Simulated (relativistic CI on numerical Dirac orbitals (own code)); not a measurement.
Ra53+: computed level list

Calculated at this level of theory: Dirac-Coulomb-Breit CI, separate exchange-only KLI orbitals for each configuration, QED by a radiative potential, unscaled Slater integrals (own radial code, finite nucleus).

Configurations in the expansion (outside the closed core [Ar] 3d10): 4s²4p⁵, 4s4p⁶, 4s²4p⁴4d, 4s²4p⁴4f, 4s4p⁵4d, 4s4p⁵4f, 4s²4p³4d4f, 4p⁶4d, 4s4p⁴4d², 4p⁶4f, 4s4p⁴4f², 4p⁵4d², 4p⁴4d³, 4p⁴4d²4f. Double excitations out of closed p, d and f shells are left out; levels of such configurations are missing from the list, as are those of other unlisted configurations, and high levels can miss mixing partners.

The lowest level is 4s²4p⁵ ²P°3/2, with 100 % of that term; Hund's rules for 4s²4p⁵ give ²P° with J = 3/2, in agreement.

```tsv
No.	Configuration	Term	J	E (Ry)	%	Next component (%)	Landé g	Lifetime (s)
1	4s²4p⁵	²P°	3/2	0.0000	100		1.326	
2	4s²4p⁴4d	⁴D	3/2	14.5431	34	33 ²D	1.182	1.74e-10
3	4s²4p⁴4d	⁴D	5/2	14.8387	37	23 ²F	1.179	1.01e-10
4	4s²4p⁴4d	⁴P	1/2	14.8624	50	27 ²P	1.708	1.81e-11
5	4s²4p⁴4d	²F	7/2	15.0196	36	29 ⁴F	1.108	6.62e-03
6	4s²4p⁴4d	²D	3/2	15.8934	65	18 ⁴F	0.833	2.02e-10
7	4s²4p⁵	²P°	1/2	17.4868	99		0.655	7.15e-09
8	4s²4p⁴4d	²F	7/2	18.2442	48	42 ⁴D	1.249	1.60e-06
9	4s²4p⁴4d	⁴F	9/2	18.3670	68	32 ²G	1.255	1.80e-06
10	4s²4p⁴4d	²P	1/2	18.6784	57	22 ²S	1.201	4.70e-12
11	4s²4p⁴4d	²D	5/2	19.6194	54	22 ⁴P	1.210	1.60e-10
12	4s²4p⁴4d	²P	3/2	20.1617	39	34 ²D	1.199	9.18e-13
13	4s²4p⁴4d	²D	5/2	20.5096	56	17 ⁴D	1.176	6.76e-13
14	4s4p⁶	²S	1/2	28.0458	86	7 4s²4p⁴4d ⁴P	1.998	4.71e-13
15	4s²4p⁴4d	⁴D	1/2	31.5285	80	15 ²P	0.185	2.16e-11
16	4s²4p⁴4d	⁴F	3/2	32.0080	33	32 ⁴D	0.935	8.96e-11
17	4s²4p⁴4d	⁴F	5/2	32.3600	48	37 ²F	0.982	9.03e-12
18	4s²4p⁴4d	²G	7/2	32.4719	59	25 ²F	1.002	1.41e-08
19	4s²4p⁴4d	²D	5/2	34.0955	49	26 ²F	1.133	1.73e-13
20	4s²4p⁴4d	²P	3/2	34.1608	44	25 ²D	1.227	1.76e-13
21	4s²4p⁴4d	²S	1/2	34.2382	34	30 ²P	1.770	1.19e-13
22	4s²4p⁴4d	⁴D	7/2	35.4357	45	38 ⁴F	1.300	7.63e-09
23	4s²4p⁴4d	²P	3/2	35.7863	50	20 ⁴P	1.289	4.50e-11
24	4s²4p⁴4d	²F	5/2	35.9943	46	21 ⁴P	1.134	3.83e-09
25	4s²4p⁴4d	²G	9/2	36.0539	68	32 ⁴F	1.174	1.38e-08
26	4s²4p⁴4d	²D	5/2	36.2616	53	28 ⁴P	1.254	7.93e-11
27	4s²4p⁴4f	²F°	5/2	36.3299	41	39 ⁴F°	0.993	2.18e-12
28	4s²4p⁴4f	²D°	3/2	36.5238	38	35 ⁴D°	0.858	2.08e-12
29	4s²4p⁴4d	²F	7/2	36.6601	74	14 ⁴F	1.145	1.21e-08
30	4s²4p⁴4f	⁴F°	7/2	36.6650	43	21 ²G°	1.115	1.80e-12
```

Energies count from the lowest computed level; ° marks odd parity; lifetimes are radiative, by E1, M1, E2, M2, E3 decay to levels of this space only.

The mean weight of the leading LS term, summed over parents, in these 30 levels is 55 %, and that of the leading jj configuration (from the same eigenvectors) 97 %, so jj coupling describes them better and the LS labels are nominal.

At this charge energies of transitions that change n are usually good to better than 1 %, and those within a shell (Δn = 0) to a few per cent.

LS names give the leading component of a level, which can be under half, so a name can repeat, a term be missing and a line seem to break the LS rules.

The run behind this needed 2.1 s of wall time on one thread of Intel Xeon Platinum 8375C (Ice Lake). The host was shared, so the time is rough.
